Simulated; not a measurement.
Computed with an electronic-structure code on PBE0-D4/def2-TZVP structures; ΔE is electronic, products minus reactants. CBS: MP2 limit from def2 TZ/QZ plus the TZ coupled-cluster correction, frozen cores. DFT in def2-TZVPP. B3LYP here is the variant with VWN-RPA as its local correlation; programs differ in this. One conformer a species, not always the lowest.

Reaction (ligand exchange at the Si–C bond): `FC(F)(Cl)C[SiH3]` + `OB[SiH3]` → `[SiH3]BO[SiH3]` + `CC(F)(F)Cl`

`FC(F)(Cl)C[SiH3]`:

Cartesian coordinates in Å:
```
F -1.159 1.581 0.476
C -1.279 0.423 -0.196
F -1.859 -0.454 0.641
Cl -2.414 0.704 -1.545
C 0.056 -0.074 -0.666
Si 1.315 -0.393 0.716
H 0.468 0.659 -1.362
H -0.102 -0.999 -1.225
H 1.607 0.859 1.455
H 2.553 -0.878 0.056
H 0.814 -1.429 1.651
```

`OB[SiH3]`:

Cartesian coordinates in Å:
```
O 0.970 1.158 -1.039
B 0.037 0.203 -0.836
Si -0.286 -0.489 1.042
H 1.055 1.426 -1.959
H -0.587 -0.219 -1.777
H -0.055 -1.963 1.079
H -1.712 -0.264 1.419
H 0.579 0.148 2.071
```

`[SiH3]BO[SiH3]`:

Z-matrix (Å, degrees):
```
Si
B 1 2.031
H 1 1.489 2 113.6
H 1 1.492 2 109.7 3 -121.5
H 1 1.492 2 109.6 3 121.5
O 2 1.348 1 120.6 3 -0.2
H 2 1.209 1 120.8 3 179.8
Si 6 1.662 2 132.1 1 -180.0
H 8 1.485 6 109.9 2 0.2
H 8 1.481 6 107.8 2 120.8
H 8 1.481 6 107.8 2 -120.4
```

`CC(F)(F)Cl`:

Z-matrix (Å, degrees):
```
C
C 1 1.499
H 1 1.088 2 109.7
H 1 1.089 2 109.7 3 -120.5
H 1 1.091 2 108.3 3 119.8
F 2 1.343 1 111.0 3 -179.1
F 2 1.343 1 111.0 3 -60.4
Cl 2 1.781 1 112.0 3 60.2
```

CCSD(T)/CBS gives -93.0 kJ/mol.

Another level gave -90.1 kJ/mol. Which?
A. r2SCAN-D4/def2-TZVPP
B. PBE-D4/def2-TZVPP
C. PBE0-D4/def2-TZVPP
D. B3LYP/def2-TZVPP

A. r2SCAN-D4 -90.1, B3LYP -98.0, PBE-D4 -79.0, PBE0-D4 -84.1 kJ/mol.

Largest T1 diagnostic among the species: 0.014.

In def2-TZVPP, CCSD(T) changes the Hartree–Fock value by +24.7 kJ/mol (the triples alone add +3.3 kJ/mol) and MP2 changes it by +23.0 kJ/mol. From PBE to PBE0 (25 % exact exchange), in def2-TZVPP and without D4, ΔE moves by −5.0 kJ/mol.

CCSD(T)/CBS has its own doubt, a few kJ/mol and more with outer-core shells, so smaller differences from it don't rank the levels.

Wall-clock times of runs on species here (8 to 11 atoms): PBE-D4/def2-TZVPP single point (4 runs), 1.8 to 3.6 s each; PBE0-D4/def2-TZVPP single point (4 runs), 1.9 to 4.3 s each; r2SCAN-D4/def2-TZVPP single point (4 runs), 3 to 7 s each; PBE0-D4/def2-TZVP relaxation (4 runs), 14 s to 2 min each; PBE0-D4/def2-TZVP vibrational analysis (3 runs), 57 s to 3.1 min each; CCSD(T)/def2-TZVPP single point (4 runs), 23 s to 9.7 min each. They ran on 2 to 4 threads of various Arm Neoverse and Intel Xeon processors. The hosts were shared, and the program was a development build.
